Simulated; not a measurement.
trans-Ti(THF)2Br4 (C₈H₁₆Br₄O₂Ti), 31 atoms. Hardware: 2 threads of AMD EPYC 7R13 on a shared host and a share (18 GiB) of an NVIDIA H100 80GB HBM3.

Correlated methods freeze 51 core orbitals; core or outer-core shells of Br, Ti are correlated, in sets that lack core-valence functions. Single mean-field runs in def2-TZVP are fitted with def2-universal-jkfit.

How many basis functions does each of these runs have, and roughly what does it cost? MP2/def2-SVP, charge 0 singlet, energy, from earlier orbitals; PBE0-D4/def2-SVP, charge 0 singlet, energy, from earlier orbitals; PBE0-D4/def2-TZVP, charge 0 singlet, energy, from earlier orbitals; RPA@PBE/def2-SVP, charge 0 singlet, energy, from earlier orbitals; PBE-D4/def2-SVP, charge 0 singlet, relaxation, 7 steps; HF/STO-3G, charge 0 singlet, energy; PBE-D4/def2-TZVP, charge 0 singlet, energy and forces, from earlier orbitals; PBE0-D4/def2-SVP, charge 0 singlet, energy with a search over starts; PBE-D4/def2-SVP, charge 0 singlet, energy, from earlier orbitals; LDA (SPW92)/def2-TZVP, charge 0 singlet, energy, from earlier orbitals; r2SCAN-D4/def2-TZVP, charge 0 singlet, energy, from earlier orbitals.

Other jobs shared the machine, so times can vary by a factor of up to 3.

| run | functions | fitting or Cholesky vectors | wall time | peak host memory (GiB) |
| --- | --- | --- | --- | --- |
| HF/STO-3G, charge 0 singlet, energy | 156 | 1954 | 2 s | 0.83 |
| PBE-D4/def2-SVP, charge 0 singlet, energy, from earlier orbitals | 379 | 4238 | 3.4 s | 1.1 |
| LDA (SPW92)/def2-TZVP, charge 0 singlet, energy, from earlier orbitals | 643 | 2370 | 3.7 s | 1 |
| MP2/def2-SVP, charge 0 singlet, energy, from earlier orbitals | 379 | 3838 | 3.8 s | 1 |
| PBE0-D4/def2-SVP, charge 0 singlet, energy, from earlier orbitals | 379 | 3838 | 3.9 s | 1.1 |
| r2SCAN-D4/def2-TZVP, charge 0 singlet, energy, from earlier orbitals | 643 | 2370 | 4.5 s | 1.1 |
| PBE0-D4/def2-TZVP, charge 0 singlet, energy, from earlier orbitals | 643 | 2370 | 4.6 s | 1.1 |
| PBE-D4/def2-TZVP, charge 0 singlet, energy and forces, from earlier orbitals | 643 | 2370 | 5 s | 1.1 |
| PBE0-D4/def2-SVP, charge 0 singlet, energy with a search over starts | 379 | 3838 | 6 s | 1.1 |
| RPA@PBE/def2-SVP, charge 0 singlet, energy, from earlier orbitals | 379 | 3838 | 7 s | 2 |
| PBE-D4/def2-SVP, charge 0 singlet, relaxation, 7 steps | 379 | 4238 | 22 s | 1.1 |
